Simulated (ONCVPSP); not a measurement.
## thorium (Th): one change to an ONCV potential, before and after

ONCVPSP 4.0.1 input, shortened (lines: element, Z, core and valence counts, functional; n l f; lmax; l rc ep ncon nbas qcut; lloc lpopt rc5 dvloc0; l nproj debl; icmod fcfact rcfact), LDA (Perdew-Wang 92), scalar-relativistic:

```
  Th 90.00   13    4  -001012      upf
    1    0    2.00
    2    0    2.00
    2    1    6.00
    3    0    2.00
    3    1    6.00
    3    2   10.00
    4    0    2.00
    4    1    6.00
    4    2   10.00
    4    3   14.00
    5    0    2.00
    5    1    6.00
    5    2   10.00
    6    0    2.00
    6    1    6.00
    6    2    2.00
    7    0    1.50
    3
    0    2.55    0.00    4    8    5.30
    1    2.45    0.00    4    8    4.60
    2    3.55    0.00    5   10    3.60
    3    3.85    0.16    4    9    3.10
    4    3    1.90   -1.00
    0    2    1.20
    1    2    3.60
    2    2    1.30
    3    2    3.20
    0    0.00    0.00
```

In the f channel the program set the typed energies aside and used -0.253, 2.947 Ha.

All-electron outer shells of the reference configuration (LDA (PZ), scalar-relativistic, ld1.x):

```
shell  level (eV)  outermost node (bohr)  outermost maximum (bohr)
   6s      -49.08                   0.81                      1.40
   6p      -26.38                   0.92                      1.67
   7s       -7.07                   1.81                      3.45
   6d       -5.93                   1.12                      2.43
```

Change: all radii scaled by about 0.92 (s 2.34, p 2.26, d 3.26, f 3.54 bohr); local potential polynomial inside 1.74 bohr (lpopt 3, dvloc0 -1 Ha).

Cutoffs: the cutoffs (Ha) at which the residual kinetic energy of the hardest occupied pseudo-wave falls to 1 and 0.1 mHa per electron; they do not see the model core or the augmentation charge, which bear on the density cutoff. Errors are all-electron minus pseudo energies relative to the spin-unpolarised reference configuration.

**Question.** Predict the effect on cutoff, ghosts and configuration errors.

**Answer.** The potential gets harder (9.0 Ha and 11 Ha → 10 Ha and 20 Ha); the errors of the 4 common tests hardly move; neither file shows a bound ghost. A smaller radius makes the pseudo-wave follow the all-electron one further in, where it bends more sharply, so more plane waves are needed.

```csv
quantity,base,changed
"cutoff, loose",9.0 Ha,10 Ha
"cutoff, tight",11 Ha,20 Ha
loose cutoff by channel,"s 9.0 Ha, p 8.0 Ha, d 4.4 Ha","s 10 Ha, p 9.0 Ha, d 4.4 Ha"
bound ghosts,none,none
GHOST(+) flags under 300 eV,"s at 68.9 eV, f at 85.5 eV, p at 150.5 eV","s at 53.9 eV, p at 140.7 eV"
"error for 6s2 6p6 6d2 7s2, meV [ΔE -2.90 eV]",+0.8,+0.9
"error for 6s2 6p6 6d2 7s1, meV [ΔE 4.19 eV]",-1.4,-1.4
"error for 6s2 6p6 6d2 7s0, meV [ΔE 16.66 eV]",-7.0,-6.0
"error for 6s2 6p6 6d2.5 7s1.5, meV [ΔE -2.20 eV]",-0.9,-0.9
```

Base: The cutoffs count occupied waves only; projector 2 of the f channel, the hardest unoccupied one, needs 24 Ha at the loose tolerance. Changed file: The cutoffs count occupied waves only; projector 2 of the f channel, the hardest unoccupied one, needs 34 Ha at the loose tolerance.

Timing: of two timed runs behind this, the shorter took 6.7 s of wall time and the longer 7.1 s, on one thread (processor not recorded).
